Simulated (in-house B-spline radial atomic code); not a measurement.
**Ionising Cf III (Cf2+) with different functionals**

Computed with a radial B-spline atomic code at the basis-set limit: four-component Dirac-Coulomb Hamiltonian, Fermi nucleus of rms radius 5.84348 fm, spin-restricted, spherical fractional occupations for the functionals. The ionisation energy is the difference of two self-consistent energies, [Rn] 5f10 → [Rn] 5f9, without Breit or QED terms; ε is the level of the shell that loses the electron (mean over j). The electron is taken from both j subshells in proportion to 2j + 1, so the result is a j average, not the step between ground levels.

Hybrids are left out here: with spherical fractional occupations of an open shell their exact exchange keeps a self-interaction that integer-occupation calculations don't have.

```json
{"method": "LDA VWN5", "rung": "LDA", "ΔSCF (eV)": "25.47", "-ε(5f) (eV)": "18.41"}
{"method": "relativistic LDA", "rung": "LDA", "ΔSCF (eV)": "25.62", "-ε(5f) (eV)": "18.54"}
{"method": "LDA PW92", "rung": "LDA", "ΔSCF (eV)": "25.47", "-ε(5f) (eV)": "18.41"}
{"method": "LDA exchange-only", "rung": "LDA", "ΔSCF (eV)": "23.84", "-ε(5f) (eV)": "16.85"}
{"method": "PBE", "rung": "GGA", "ΔSCF (eV)": "25.20", "-ε(5f) (eV)": "18.14"}
{"method": "PBEsol", "rung": "GGA", "ΔSCF (eV)": "25.23", "-ε(5f) (eV)": "18.16"}
{"method": "BLYP", "rung": "GGA", "ΔSCF (eV)": "25.02", "-ε(5f) (eV)": "17.99"}
{"method": "RPBE", "rung": "GGA", "ΔSCF (eV)": "25.14", "-ε(5f) (eV)": "18.08"}
{"method": "PW91", "rung": "GGA", "ΔSCF (eV)": "25.28", "-ε(5f) (eV)": "18.22"}
{"method": "BP86", "rung": "GGA", "ΔSCF (eV)": "25.29", "-ε(5f) (eV)": "18.22"}
{"method": "AM05", "rung": "GGA", "ΔSCF (eV)": "25.23", "-ε(5f) (eV)": "18.16"}
{"method": "OLYP", "rung": "GGA", "ΔSCF (eV)": "25.42", "-ε(5f) (eV)": "18.30"}
```

Q: How do they compare with the NIST value?

A: NIST lists 22.4 eV ± 0.4 (semi-empirical, ground level to ground level). Errors run from +1.44 to +3.22 eV. The correlated functionals all miss on the same side by more than they spread, so the cause is common to them (Breit-QED terms, spin polarisation, the choice among j levels, multiplet and fine-structure energies, or a listed next ion that isn't the cheapest removal here) and closeness doesn't rank the functionals.

Run times: 12 timed runs behind this took 2.5 to 2.8 s of wall time each (median 2.5 s), on one thread (processor not recorded).
